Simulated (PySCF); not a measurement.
C5H4F4O2.
SMILES with atom numbers: `[F:1][C@@H:2]1[CH:3]=[C:4]([O:5][C:6]([F:7])([F:8])[F:9])[O:10][CH2:11]1`

Cartesian coordinates in Å at the GFN2-xTB level; atoms count from 1:
```xyz
15
C5H4F4O2 angstrom
F      2.829    0.770    0.503
C      1.943    0.224   -0.411
C      0.745    1.101   -0.610
C     -0.309    0.451   -0.125
O     -1.597    0.912   -0.083
C     -2.548    0.081    0.354
F     -3.711    0.716    0.282
F     -2.662   -1.032   -0.375
F     -2.388   -0.305    1.620
O     -0.081   -0.793    0.341
C      1.310   -1.057    0.166
H      2.538    0.057   -1.315
H      0.773    2.093   -1.004
H      1.411   -1.913   -0.504
H      1.743   -1.297    1.140
```

Definitions: NICS(0) = −σiso at the ring centroid; NICS(1) = −σiso and NICS(1)zz = −σzz at ±1 Å along the ring normal z. Level: GIAO PBE0/pcSseg-1 (PySCF, non-relativistic, gas phase) on the GFN2-xTB geometry, one conformer.

Ring bond lengths (Å), with Mayer bond orders in brackets: C2–C3 1.497 (1.04), C3–C4 1.330 (1.69), C4–O10 1.348 (1.07), O10–C11 1.427 (0.86), C11–C2 1.541 (1.01).

**Question.** Give the NICS values of each ring in ppm.

**Answer.** 
| ring | type | NICS(0) | NICS(1), two faces | NICS(1)zz, two faces | rms pucker (Å) | centre to ring atoms, mean (Å) |
| --- | --- | --- | --- | --- | --- | --- |
| C2–C3–C4–O10–C11 | 5-membered ring with O; formal bonds 1 double, 4 single | -5.9 | -3.9 / -2.0 | -5.1 / -1.6 | 0.02 | 1.21 |

**Question.** What do they say, and how far can they be read as aromaticity?

**Answer.** 
- C2–C3–C4–O10–C11: mean NICS(1)zz -3.4 ppm, shielded. C2, C11 have four or more neighbours; no verdict on aromaticity is drawn. The two faces differ by 3.5 ppm, so no symmetry operation interchanges them.

Cost: the PBE0/pcSseg-1 NMR shielding run behind this (15 atoms in its input) took 53 s of wall time on one thread (processor not recorded).
